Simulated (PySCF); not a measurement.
Molecule: SMILES C/C=N/[SiH2]N, C₂H₈N₂Si.

Bonds (- single, = double, # triple, : aromatic): C1-C2 1.494 Å, C2=N3 1.265 Å, N3-Si4 1.759 Å, Si4-N5 1.724 Å. C1 carries H6, H7, H8; C2 carries H9; Si4 carries H10, H11; N5 carries H12, H13. Stereochemistry as in C/C=N/[SiH2]N.

Spin–spin couplings on one PBE0-D3(BJ)/def2-SVP geometry, PySCF, gas phase, non-relativistic, equivalent pairs averaged (spin–dipole term only in couplings to heteroatoms); isotopes 29Si, 1H, 13C, 15N; functional B3LYP.

How do the couplings (Hz) change with the basis set? Times are CPU seconds on 1 thread of an Arm Neoverse V2, shared host. Far from the basis limit: 6-31G*, pcJ-0, def2-TZVP, cc-pVTZ.

Results:


```
basis set  functions  1J(Si4,H10)  1J(C2,H9)  1J(C1,H6)  1J(N5,H12)  1J(C1,C2)  1J(Si4,N5)  1J(C2,N3)  core-s
   6-31G*         90       -192.3      158.4      142.8       -73.1       59.4        17.1      -15.1      11
    pcJ-0         93       -228.4      140.4      114.6       -64.0       38.5         7.2        2.5     7.5
def2-TZVP        209       -184.9      151.9      126.2       -71.7       47.6        10.4       -5.8      25
  cc-pVTZ        266       -171.6      144.5      118.3       -64.3       39.5         9.5      -14.9      38
```

The Fermi-contact term samples the wavefunction at the nucleus, which is why sets with added tight s functions (names with J) are made for couplings.
